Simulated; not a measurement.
One change: `C[S][In]([Cl])[Cl]` becomes `C[CH2][In]([Cl])[Cl]`.

PBE0-D4/def2-TZVP geometries, multiplicity 1. Each molecule was computed in one conformer, which needn't be the lowest.

Elements past krypton have def2 core potentials.

```csv
property,`C[S][In]([Cl])[Cl]`
size of the dipole moment (ωB97M-V/def2-TZVPP) / D,2.60
zero-point energy (PBE0-D4/def2-TZVP) / kJ/mol,108.0
HOMO–LUMO gap (ωB97M-V/def2-TZVPP) / eV,9.44
size of the dipole moment (B3LYP/def2-TZVPP) / D,2.73
LUMO energy (PBE/def2-TZVPP) / eV,-3.13
HOMO–LUMO gap (PBE/def2-TZVPP) / eV,3.32
```

Question: What does the change do to each property? (An estimate is asked.)

Answer: the program gave:
| property | `C[CH2][In]([Cl])[Cl]` | shift |
| --- | --- | --- |
| size of the dipole moment (ωB97M-V/def2-TZVPP) / D | 3.98 | 1.38 |
| zero-point energy (PBE0-D4/def2-TZVP) / kJ/mol | 175.5 | 67.5 |
| HOMO–LUMO gap (ωB97M-V/def2-TZVPP) / eV | 10.33 | 0.89 |
| size of the dipole moment (B3LYP/def2-TZVPP) / D | 4.09 | 1.36 |
| LUMO energy (PBE/def2-TZVPP) / eV | -2.46 | 0.67 |
| HOMO–LUMO gap (PBE/def2-TZVPP) / eV | 4.51 | 1.19 |

With PBE0 the HOMO falls by 0.52 eV and the LUMO rises by 0.69 eV, so the gap widens by about 1.21 eV. PBE moves the HOMO by -0.53 eV and ωB97M-V by -0.46 eV. The zero-point energy changes by 67.5 kJ/mol with +6 modes. Dipoles are sizes alone; their direction can turn.

B3LYP here is the variant with VWN-RPA as its local correlation; programs differ in this.

Positive LUMOs are unbound, so they and the gaps depend on the basis.

Wall times of runs on species here (8 to 10 atoms): PBE0-D4/def2-TZVPP single point (2 runs), 4.4 to 12 s each on 2 to 4 threads; PBE0-D4/def2-TZVP vibrational analysis (2 runs), 87 s to 2.8 min each on 2 to 4 threads, plus one NVIDIA H100 GPU for one of the runs. They ran on AMD EPYC 7R13 or Arm Neoverse V2. The hosts and some GPUs were shared, and the program was a development build.
